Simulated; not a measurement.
Geometry optimisation, RKS PBE0-D4/6-31G.

The input (input.yaml):

```yaml
crystal:
  periodic: [false, false, false]
  atoms:
    - { symbol: C, position_ang: [1.041, -0.3305, 1.656] }
    - { symbol: C, position_ang: [0.5678, -0.5749, 0.1991] }
    - { symbol: "N", position_ang: [1.6286, -1.2355, -0.5288] }
    - { symbol: F, position_ang: [-0.4678, -1.3874, 0.2101] }
    - { symbol: B, position_ang: [0.2191, 0.8012, -0.555] }
    - { symbol: Si, position_ang: [-1.565, 1.1988, -1.2239] }
    - { symbol: O, position_ang: [-2.6655, 1.1853, 0.0758] }
    - { symbol: H, position_ang: [1.2509, -1.221, 2.1651] }
    - { symbol: H, position_ang: [0.1787, 0.2472, 2.2353] }
    - { symbol: H, position_ang: [1.907, 0.3511, 1.6941] }
    - { symbol: H, position_ang: [1.8624, -2.1409, -0.0115] }
    - { symbol: H, position_ang: [1.3441, -1.4875, -1.4551] }
    - { symbol: H, position_ang: [1.0094, 1.6541, -0.6862] }
    - { symbol: H, position_ang: [-1.9634, 0.167, -2.1889] }
    - { symbol: H, position_ang: [-1.5677, 2.4882, -1.8647] }
    - { symbol: H, position_ang: [-2.8025, 0.2621, 0.3229] }
basis:
  gaussian: { orbitals: "6-31G" }
hamiltonian:
  xc: pbe0
  dispersion: d4
relax:
  f_tol: 0.02
  max_steps: 40
scf:
  lower_state_search: "off"
```

Command:

```bash
$ dft run input.yaml --threads 1 --pin off --max-ram 2048MiB --backend cpu --events-out ev --progress --plain --runs-dir out
```

Question: Where does it end, and by what steps?

Answer: It did not converge within its limit. Limits of this set-up: no polarisation functions. After 39 steps the energy has fallen by 2.045 eV; O7 moved furthest, 2.46 Å. Joined: N3–B5 (2.48 → 1.66 Å).

```json
{"step": "0", "energy less start (eV)": "0.0000", "largest force component (eV/Å)": "5.266", "accepted": "yes"}
{"step": "2", "energy less start (eV)": "-1.1430", "largest force component (eV/Å)": "1.281", "accepted": "yes"}
{"step": "4", "energy less start (eV)": "-1.2652", "largest force component (eV/Å)": "0.552", "accepted": "yes"}
{"step": "6", "energy less start (eV)": "-1.2839", "largest force component (eV/Å)": "0.232", "accepted": "no"}
{"step": "8", "energy less start (eV)": "-1.2928", "largest force component (eV/Å)": "0.182", "accepted": "yes"}
{"step": "10", "energy less start (eV)": "-1.2986", "largest force component (eV/Å)": "0.078", "accepted": "yes"}
{"step": "12", "energy less start (eV)": "-1.3017", "largest force component (eV/Å)": "0.117", "accepted": "yes"}
{"step": "14", "energy less start (eV)": "-1.3042", "largest force component (eV/Å)": "0.145", "accepted": "yes"}
{"step": "16", "energy less start (eV)": "-1.3097", "largest force component (eV/Å)": "0.314", "accepted": "yes"}
{"step": "18", "energy less start (eV)": "-1.3380", "largest force component (eV/Å)": "0.622", "accepted": "yes"}
{"step": "20", "energy less start (eV)": "-1.3814", "largest force component (eV/Å)": "0.673", "accepted": "yes"}
{"step": "22", "energy less start (eV)": "-1.4180", "largest force component (eV/Å)": "0.167", "accepted": "yes"}
{"step": "24", "energy less start (eV)": "-1.4703", "largest force component (eV/Å)": "0.324", "accepted": "yes"}
{"step": "26", "energy less start (eV)": "-1.5669", "largest force component (eV/Å)": "0.524", "accepted": "yes"}
{"step": "28", "energy less start (eV)": "-1.7605", "largest force component (eV/Å)": "1.264", "accepted": "yes"}
{"step": "30", "energy less start (eV)": "-1.9776", "largest force component (eV/Å)": "0.437", "accepted": "yes"}
{"step": "32", "energy less start (eV)": "-2.0073", "largest force component (eV/Å)": "0.143", "accepted": "yes"}
{"step": "34", "energy less start (eV)": "-2.0188", "largest force component (eV/Å)": "0.066", "accepted": "yes"}
{"step": "36", "energy less start (eV)": "-2.0254", "largest force component (eV/Å)": "0.089", "accepted": "yes"}
{"step": "38", "energy less start (eV)": "-2.0344", "largest force component (eV/Å)": "0.771", "accepted": "yes"}
{"step": "39", "energy less start (eV)": "-2.0453", "largest force component (eV/Å)": "0.463", "accepted": "yes"}
```

```xyz
16
Properties=species:S:1:pos:R:3
C 1.493 -0.145 1.840
C 0.400 -0.031 0.824
N 0.505 -0.948 -0.355
F -0.861 -0.228 1.469
B 0.468 0.698 -0.556
Si -1.318 0.990 -1.435
O -1.935 -0.680 -1.359
H 1.441 -1.098 2.380
H 1.392 0.667 2.566
H 2.472 -0.046 1.363
H 1.325 -1.533 -0.458
H -0.402 -1.339 -0.675
H 1.485 1.223 -0.897
H -1.336 1.410 -2.885
H -2.301 1.888 -0.718
H -2.850 -0.850 -1.059
```

Time of the run: 5.2 min on 1 thread of Arm Neoverse V1, with other jobs on the host, peak memory 0.2 GiB.
